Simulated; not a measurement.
Isolated molecules relaxed with PBE0-D4/def2-TZVP; ΔE leaves out vibrations. CBS: MP2 limit from def2 TZ/QZ plus the TZ coupled-cluster correction, frozen cores. Functionals use def2-TZVPP. HSE06 is defined as in plane-wave codes. For Ge outer-core shells are correlated without core-valence functions, which leaves a few kJ/mol of doubt a bond. Scalar relativity is left out up to krypton.

Consider the redistribution: `[CH3][GeH]([CH3])[CH3]` + `N#[C][Ge]([F])([F])[C]#N` → `[CH3][Ge]([CH3])([CH3])[C]#N` + `N#[C][GeH]([F])[F]`.

```json
{"level": "revPBE-D4", "ΔE (kJ/mol)": "-53.4", "difference from CCSD(T)/CBS": "4.7"}
{"level": "B97M-V", "ΔE (kJ/mol)": "-52.1", "difference from CCSD(T)/CBS": "6.0"}
{"level": "PBE0-D4", "ΔE (kJ/mol)": "-58.3", "difference from CCSD(T)/CBS": "-0.2"}
{"level": "r2SCANh-D4", "ΔE (kJ/mol)": "-58.0", "difference from CCSD(T)/CBS": "0.1"}
{"level": "ωB97X-V", "ΔE (kJ/mol)": "-59.7", "difference from CCSD(T)/CBS": "-1.6"}
{"level": "ωB97M-V", "ΔE (kJ/mol)": "-59.6", "difference from CCSD(T)/CBS": "-1.5"}
{"level": "revPBE", "ΔE (kJ/mol)": "-53.9", "difference from CCSD(T)/CBS": "4.2"}
{"level": "BLYP", "ΔE (kJ/mol)": "-55.3", "difference from CCSD(T)/CBS": "2.8"}
{"level": "PBE0", "ΔE (kJ/mol)": "-57.6", "difference from CCSD(T)/CBS": "0.5"}
{"level": "r2SCAN0", "ΔE (kJ/mol)": "-58.9", "difference from CCSD(T)/CBS": "-0.8"}
{"level": "HSE06", "ΔE (kJ/mol)": "-57.4", "difference from CCSD(T)/CBS": "0.7"}
{"level": "BHLYP", "ΔE (kJ/mol)": "-60.6", "difference from CCSD(T)/CBS": "-2.5"}
{"level": "RPA@PBE/def2-TZVPP", "ΔE (kJ/mol)": "-51.6", "difference from CCSD(T)/CBS": "6.5"}
{"level": "CCSD/def2-SVP", "ΔE (kJ/mol)": "-48.5", "difference from CCSD(T)/CBS": "9.6"}
{"level": "MP2/def2-TZVPP", "ΔE (kJ/mol)": "-56.0", "difference from CCSD(T)/CBS": "2.1"}
{"level": "MP2/CBS(def2)", "ΔE (kJ/mol)": "-59.7", "difference from CCSD(T)/CBS": "-1.6"}
{"level": "CCSD(T)/CBS", "ΔE (kJ/mol)": "-58.1", "difference from CCSD(T)/CBS": "0"}
```

Largest T1 diagnostic among the species: 0.014.

In def2-TZVPP, CCSD(T) changes the Hartree–Fock value by +8.4 kJ/mol (the triples alone add +1.0 kJ/mol) and MP2 changes it by +6.7 kJ/mol. From BLYP to BHLYP (50 % exact exchange), in def2-TZVPP and without D4, ΔE moves by −5.4 kJ/mol.

CCSD(T)/CBS has its own doubt, a few kJ/mol and more with outer-core shells, so smaller differences from it don't rank the levels.

Wall times of runs on species here (6 to 15 atoms): PBE-D4/def2-TZVPP single point (4 runs), 1.5 to 8.6 s each on 2 to 4 threads; PBE0-D4/def2-TZVPP single point (4 runs), 2.1 to 12 s each on 2 to 4 threads; CCSD(T)/def2-SVP single point (4 runs), 7.5 to 12 s each on 2 to 4 threads, plus one NVIDIA H100 GPU for one of the runs; wB97X-V/def2-TZVPP single point (4 runs), 4.6 to 24 s each on 2 to 4 threads; wB97M-V/def2-TZVPP single point (4 runs), 7 to 36 s each on 2 to 4 threads; PBE0-D4/def2-TZVP vibrational analysis (3 runs), 1.7 to 6 min each on 2 to 4 threads, plus one NVIDIA H100 GPU for one of the runs. The processor was Intel Xeon Platinum 8488C (where recorded). Some hosts and some GPUs were shared, and the program was a development build.
